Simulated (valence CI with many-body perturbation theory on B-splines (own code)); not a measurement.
**Cf LXXXV: what the settings do**

Calculated by valence CI with perturbative core correlation (CI+MBPT): four valence electrons over a frozen Dirac-Fock core [Ne], a basis of 6 s, 6 p, 5 d, 3 f, 1 g functions for each j, with the one-electron correlation potential Σ1 (screened to all orders), the two-electron term Σ2, the three-electron term Σ3, Breit, model QED; selected single and double excitations, second order for the rest, scaled by the run's own slope (own B-spline code, finite nucleus).

The last digits are not significant, and no measured levels were compared; by estimate large intervals hold to a few tenths of a per cent, small ones and those within an open d or f shell to about a per cent.

The reference run has the lowest level (3s^2 3p1/2^2) J=0 and an ionisation energy of 13450.1 eV. Its largest variational space holds 9981 state functions.

Levels are named by their leading jj configuration (3d3/2^4 stands for four electrons in 3d with j = 3/2), which in mixed levels can hold well under half, so a name can repeat and another be missing.

Reference levels: (3s^2 3p1/2 3p3/2) J=1 11534500, (3s^2 3p1/2 3p3/2) J=2 11631800, (3s 3p1/2^2 3p3/2) J=2 13742900, (3s 3p1/2^2 3p3/2) J=1 13999000, (3s^2 3p1/2 3d3/2) J=2 14071300, (3s^2 3p1/2 3d3/2) J=1 14674700, (3s 3p1/2^2 3d3/2) J=1 16336500, (3s 3p1/2^2 3d3/2) J=2 16428000, (3s^2 3p1/2 3d5/2) J=2 16697900, (3s^2 3p1/2 3d5/2) J=3 16727100, (3s 3p1/2^2 3d5/2) J=3 18911200, (3s 3p1/2^2 3d5/2) J=2 19080900 cm⁻¹.

Q: Rank these changes by the mean size of the shift of these levels, smallest first.
A. scale of Σ2 1 → 3
B. Breit term on → off; QED terms on → off
C. logarithmic knot step 0.27 → 0.2

A: C (13 cm⁻¹), A (4700 cm⁻¹), B (170000 cm⁻¹).

Timing: 4 timed runs behind this took 9 to 10 s of wall time each, on one thread of Intel Xeon 6975P-C (Granite Rapids). The hosts were shared with other jobs.
